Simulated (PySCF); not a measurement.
C3H9Ga (SMILES [CH3][Ga]([CH3])[CH3]), singlet, at a GFN2-xTB geometry (such geometries of metal compounds can be far from the true shape).

The PySCF input:
```python
from pyscf import gto, scf, dft

mol = gto.M(
    atom='''
Ga    0.00000529    0.00007777    0.00001707
C    -1.41606143   -1.46777541   -0.15992464
H    -1.48153476   -1.83989675   -1.18661644
H    -2.40675752   -1.08845087    0.10745406
H    -1.19263554   -2.31657722    0.49209008
C    -0.18761026    1.72486456   -1.08412653
H     0.68547600    1.88408692   -1.72381582
H    -0.26582509    2.59518349   -0.42578806
H    -1.07487761    1.70536745   -1.72277656
C     1.60364150   -0.25727270    1.24402790
H     2.25803039    0.61864670    1.24542668
H     2.20028467   -1.12270684    0.94083315
H     1.27785633   -0.43696259    2.27280363
''',
    basis='def2-sv(p)',
    verbose=4,
)

mf = dft.RKS(mol)
mf.xc = 'r2scan'
mf = mf.density_fit(auxbasis='def2-universal-jkfit')
mf.kernel()
```

Predict the Mulliken (on the basis functions themselves) charges in atom order from DF-R2SCAN/def2-SV(P) (PySCF).

Ga1 0.58, C2 -0.64, H3 0.15, H4 0.15, H5 0.15, C6 -0.64, H7 0.15, H8 0.15, H9 0.15, C10 -0.64, H11 0.15, H12 0.15, H13 0.15

Predict the HOMO-LUMO gap from DF-R2SCAN/def2-SV(P).

5.21 eV

Estimate the nuclear repulsion energy that DF-R2SCAN/def2-SV(P) returns for this input.

262.6842 Eh

Predict the total energy from DF-R2SCAN/def2-SV(P).

-2044.1360 Eh

Give the dipole moment at the level DF-R2SCAN/def2-SV(P).

0.00 D

Estimate the HOMO energy that DF-R2SCAN/def2-SV(P) returns for this input.

-6.37 eV
